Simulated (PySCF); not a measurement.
Gas-phase equilibrium of 1 mol NH3, 65 mol H2 at 1200 K and 0.0100 bar, among 8 species (NH, N2, H, H2, N2H2, N, NH3, NH2). Only gases are allowed; each row takes one source of thermochemistry for all species, and Cantera finds the minimum.

Computed with PySCF (xtb for GFN2) and rigid-rotor harmonic-oscillator thermochemistry at 1 bar. The comparison is the NASA 1993 polynomial table, which mixes measured and estimated data. † marks an energy on the PBE0/def2-TZVP geometry and frequencies; other levels use their own. CCSD(T) freezes the core. 6-31G* has spherical d functions here. Open shells (unrestricted) among the columns below: H (multiplicity 2); the rest are closed-shell singlets. GFN2 has no spin-polarisation term. B3LYP is the form with VWN-RPA correlation. CCSD(T) isn't extrapolated to the basis-set limit. The harmonic model lacks anharmonicity and excited electronic states, which grow with temperature; levels with a mode under 35 cm⁻¹ are left out.

Molecules larger than those listed are left out. Table species left out: N2H4.

With table thermochemistry: H2 0.99, N2 0.0075, NH3 1.6e-7, H 2.0e-6.

Q: How far does the composition move with the other sources (B3LYP/6-31G*, B3LYP/def2-TZVP†, CCSD(T)/def2-TZVPP†, GFN2-xTB, PBE/def2-TZVP†, ωB97X-V/def2-TZVP†)?

A: 
```json
[
 {"thermochemistry": "table", "x H2": "0.99", "x N2": "0.0075", "x NH3": "1.6e-7", "x H": "2.0e-6"},
 {"thermochemistry": "B3LYP/6-31G*", "x H2": "0.99", "x N2": "0.0075", "x NH3": "1.8e-8", "x H": "2.0e-6"},
 {"thermochemistry": "B3LYP/def2-TZVP†", "x H2": "0.99", "x N2": "0.0075", "x NH3": "9.9e-8", "x H": "1.8e-6"},
 {"thermochemistry": "CCSD(T)/def2-TZVPP†", "x H2": "0.99", "x N2": "0.0075", "x NH3": "8.4e-8", "x H": "2.6e-6"},
 {"thermochemistry": "GFN2-xTB", "x H2": "0.99", "x N2": "0.0063", "x NH3": "0.0024", "x H": "9.9e-8"},
 {"thermochemistry": "PBE/def2-TZVP†", "x H2": "0.99", "x N2": "0.0075", "x NH3": "2.6e-7", "x H": "5.7e-6"},
 {"thermochemistry": "ωB97X-V/def2-TZVP†", "x H2": "0.99", "x N2": "0.0075", "x NH3": "1.6e-7", "x H": "3.1e-6"}
]
```
The most sensitive of these is NH3: it spans a factor of 10^5.1 over these rows; at this temperature one factor of ten is RT ln 10 = 23 kJ/mol.
